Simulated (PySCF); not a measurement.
H$_{4}$Cl$_{2}$Ga$_{2}$, singlet, geometry from GFN2-xTB (such geometries of metal compounds can be far from the true shape). Base run: PySCF with DF-SVWN5/pcseg-1.

Input for PySCF:
```python
from pyscf import gto, scf, dft

mol = gto.M(
    atom='''
Ga    1.628237   -0.000363   -0.006191
Ga   -1.628237    0.000363    0.006191
Cl    0.000328    1.601139   -0.007613
H     2.365932    0.005961    1.355744
H     2.355551   -0.007014   -1.373697
Cl   -0.000328   -1.601139    0.007613
H    -2.355551    0.007014    1.373697
H    -2.365932   -0.005961   -1.355744
''',
    basis='pcseg-1',
    charge=0,
    spin=0,
    verbose=4,
)

mf = dft.RKS(mol)
mf.xc = 'lda,vwn'
mf = mf.density_fit(auxbasis='def2-universal-jkfit')
mf.kernel()
```

Variants of this job, named by their change:

```json
[
 {"change": "base", "basis functions": "110", "E (Eh)": "-4763.17024", "HOMO (eV)": "-7.14", "HOMO-LUMO gap (eV)": "5.13", "core-seconds (rough)": "20"},
 {"change": "basis = pcseg-0", "basis functions": "78", "E (Eh)": "-4757.77437", "HOMO (eV)": "-7.41", "HOMO-LUMO gap (eV)": "5.26", "core-seconds (rough)": "10"},
 {"change": "basis = 3-21G", "basis functions": "78", "E (Eh)": "-4740.21914", "HOMO (eV)": "-7.11", "HOMO-LUMO gap (eV)": "5.15", "core-seconds (rough)": "7"},
 {"change": "basis = def2-SV(P)", "basis functions": "108", "E (Eh)": "-4762.79702", "HOMO (eV)": "-6.99", "HOMO-LUMO gap (eV)": "5.15", "core-seconds (rough)": "20"},
 {"change": "basis = cc-pVDZ", "basis functions": "110", "E (Eh)": "-4763.51909", "HOMO (eV)": "-6.98", "HOMO-LUMO gap (eV)": "5.10", "core-seconds (rough)": "20"},
 {"change": "basis = pc-1", "basis functions": "110", "E (Eh)": "-4763.48558", "HOMO (eV)": "-7.10", "HOMO-LUMO gap (eV)": "5.12", "core-seconds (rough)": "20"},
 {"change": "basis = 6-31G**", "basis functions": "120", "E (Eh)": "-4762.98185", "HOMO (eV)": "-7.02", "HOMO-LUMO gap (eV)": "5.07", "core-seconds (rough)": "20"},
 {"change": "basis = aug-cc-pVDZ", "basis functions": "162", "E (Eh)": "-4763.52719", "HOMO (eV)": "-7.05", "HOMO-LUMO gap (eV)": "5.01", "core-seconds (rough)": "30"},
 {"change": "basis = aug-pcseg-1", "basis functions": "162", "E (Eh)": "-4763.17663", "HOMO (eV)": "-7.08", "HOMO-LUMO gap (eV)": "5.04", "core-seconds (rough)": "30"},
 {"change": "basis = def2-TZVP", "basis functions": "194", "E (Eh)": "-4763.62394", "HOMO (eV)": "-7.06", "HOMO-LUMO gap (eV)": "5.08", "core-seconds (rough)": "30"},
 {"change": "basis = cc-pVTZ", "basis functions": "210", "E (Eh)": "-4763.70587", "HOMO (eV)": "-7.06", "HOMO-LUMO gap (eV)": "5.07", "core-seconds (rough)": "40"},
 {"change": "basis = pc-2", "basis functions": "210", "E (Eh)": "-4763.77305", "HOMO (eV)": "-7.08", "HOMO-LUMO gap (eV)": "5.06", "core-seconds (rough)": "40"},
 {"change": "basis = cc-pV(T+d)Z", "basis functions": "220", "E (Eh)": "-4763.70700", "HOMO (eV)": "-7.06", "HOMO-LUMO gap (eV)": "5.06", "core-seconds (rough)": "50"}
]
```

Totals compare only among sets that treat the same electrons; sets with core potentials leave the core out.
